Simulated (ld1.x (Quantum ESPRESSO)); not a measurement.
## PBEsol TM dataset for Po (Z = 84), scalar-relativistic all-electron reference.

Input for ld1.x (Quantum ESPRESSO) 7.5:

```
&input
   title='Po', zed=84., rel=1, dft='PBESOL', iswitch=3,
   config='[Xe] 4f14 5d10 6s2 6p4 6d-2',
   nld=3, rlderiv=1.70, eminld=-3.0, emaxld=5.0, deld=0.02
 /
 &inputp
   pseudotype=2, tm=.true., lloc=-2, rcloc=0.70,
   nlcc=.false.,
   file_pseudopw='Po.UPF', file_wfcaegen='ae.wfc', file_wfcncgen='nc.wfc', file_beta='beta', file_chi='chi'
 /
3
6S  1  0   2.00   0.00  1.55  1.55  0.0
6P  2  1   4.00   0.00  0.95  0.95  0.0
6D  3  2  -2.00   0.30  1.30  1.30  0.0
 &test
   configts(1)='6s2 6p4'
 /
```

Command:

```bash
ld1.x < Po.in > Po.out
```

The program printed (shortened: banner, matrices, multipoles, cross overlaps and the repeated all-electron block are left out):

```
[... start of the log left out ...]
     s(6P/6P) =  1.000000  <r> =   2.8131  <r2> =    9.1292  r(max) =   2.2972

     ------------------------ End of All-electron run ------------------------

     --------------------- Generating NC pseudopotential ---------------------

      Generating local potential from pseudized AE potential:
      Matching radius rcloc =   0.7000
      Enforcing V''(0)=0 (lloc=-2)

      Local pseudo, rcloc= 0.701 Estimated cut-off energy=    62.90 Ry

      Wfc   6S  rcut= 1.559  Using Troullier-Martins method

      Wfc   6P  rcut= 0.946  Using Troullier-Martins method

      Wfc   6D  rcut= 1.309  Using Troullier-Martins method

       Warning: n=2, l=1 expected 0 nodes, found 1
       Setting wfc to zero for this iteration
       (This warning will only be printed once per wavefunction)

     ------------------- End of pseudopotential generation -------------------

     Computing logarithmic derivative in   1.69122

       Warning: n=1, l=0 expected 0 nodes, found 2
       Setting wfc to zero for this iteration
       (This warning will only be printed once per wavefunction)

 %%%%%%%%%%%%%%%%%%%%%%%%%%%%%%%%%%%%%%%%%%%%%%%%%%%%%%%%%%%%%%%%%%%%%%%%%%%%%%
     Error in routine run_pseudo (1):
     Errors in PS-KS equation
 %%%%%%%%%%%%%%%%%%%%%%%%%%%%%%%%%%%%%%%%%%%%%%%%%%%%%%%%%%%%%%%%%%%%%%%%%%%%%%

     stopping ...
```

The run stopped because the pseudo-atom solver did not find the valence states with the expected number of nodes, which is the usual sign of a ghost state.

The run took about 0.41 s on one core of a shared server CPU.
